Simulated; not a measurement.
Reactions of CH5BTe (`CB[TeH]`).

Program: an electronic-structure code. Geometries: PBE0-D4/def2-TZVP. ΔE: electronic, gas phase. CCSD(T)/CBS adds triple-zeta CCSD(T) − MP2 to the extrapolated MP2 energy (def2 sets, frozen cores). This one scheme is used for every species. Elements past krypton have def2 core potentials. For Ge, In, Sc, Te outer-core shells are correlated without core-valence functions, which leaves a few kJ/mol of doubt a bond. Scalar relativity is left out up to krypton. One conformer a species, not always the lowest.

Task: Order these by ΔE at CCSD(T)/CBS, lowest first. (Best estimate.)
A. `CB[TeH]` + `[CH3][Ge]([Cl])([Cl])[Cl]` → `CB[Te]C` + `[Cl][GeH]([Cl])[Cl]`
B. `CB[TeH]` + `[OH][Sc]([OH])[OH]` → `C[O][Sc]([OH])[OH]` + `B[TeH]`
C. `CB[TeH]` + `C#C[SiH]([SiH3])Cl` → `C#C[TeH]` + `CB[SiH]([SiH3])Cl`
D. `CB[TeH]` → `B[Te]C`
E. `CB[TeH]` + `B1CS1` → `[TeH]B1CS1` + `BC`
F. `CB[TeH]` + `[InH3]` → `[InH2][BH][TeH]` + CH₄
G. `CB[TeH]` + `[SiH3]N[SiH3]` → `CBN([SiH3])[SiH3]` + H₂Te
H. `CB[TeH]` + `[OH][Ge]([OH])([OH])[SiH3]` → `OB[TeH]` + `[CH3][Ge]([OH])([OH])[SiH3]`

Result: H (-0.57 eV), G (-0.40 eV), F (-0.15 eV), E (+0.21 eV), D (+0.36 eV), A (+0.46 eV), B (+1.02 eV), C (+1.57 eV).

Largest T1 diagnostic: 0.016, for `B1CS1`.

Wall times of runs on species here: PBE0-D4/def2-TZVP vibrational analysis (18 runs), 1.5 s to 3.5 min each. They ran on 2 to 4 threads of various AMD EPYC, Arm Neoverse and Intel Xeon processors (where recorded), plus one NVIDIA H100 GPU for one of the runs. Some shared hosts and GPUs; development build.
